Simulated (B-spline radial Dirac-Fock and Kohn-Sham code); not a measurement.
## Elastic scattering of 30 keV electrons by neutral lawrencium

Method: relativistic (Dirac) partial waves in the static field of the Dirac-Fock atom with Furness-McCarthy exchange, without polarisation or absorption potentials. Computed with a radial finite-basis atomic code.

| θ (°) | dσ/dΩ (Å²/sr) | Sherman function |
| --- | --- | --- |
| 0 | 277 | 0.000 |
| 1 | 91.6 | 0.000 |
| 2 | 29.8 | 0.000 |
| 3 | 12.9 | 0.000 |
| 5 | 3.26 | 0.000 |
| 7 | 1.18 | 0.001 |
| 10 | 0.406 | 0.002 |
| 15 | 0.117 | 0.004 |
| 20 | 0.0485 | -0.001 |
| 25 | 0.0253 | -0.013 |
| 30 | 0.0148 | -0.026 |
| 40 | 0.00614 | -0.026 |
| 50 | 0.00299 | 0.044 |
| 60 | 0.00163 | 0.167 |
| 70 | 0.000989 | 0.261 |
| 80 | 0.000668 | 0.221 |
| 90 | 0.000516 | 0.010 |
| 100 | 0.000462 | -0.272 |
| 110 | 0.000466 | -0.473 |
| 120 | 0.000506 | -0.541 |
| 130 | 0.000563 | -0.508 |
| 140 | 0.000625 | -0.425 |
| 150 | 0.000682 | -0.322 |
| 160 | 0.000727 | -0.214 |
| 170 | 0.000756 | -0.106 |
| 180 | 0.000766 | 0.000 |

The total elastic cross section is 0.626 Å², the first transport cross section 0.0133 Å² and the second, weighted with (3/2) sin²θ, 0.0235 Å². The mean deflection is ⟨1 − cos θ⟩ = 0.0212, and 0.55 % of the collisions scatter beyond 90°.

On this grid of angles the cross section has a minimum near 100°.
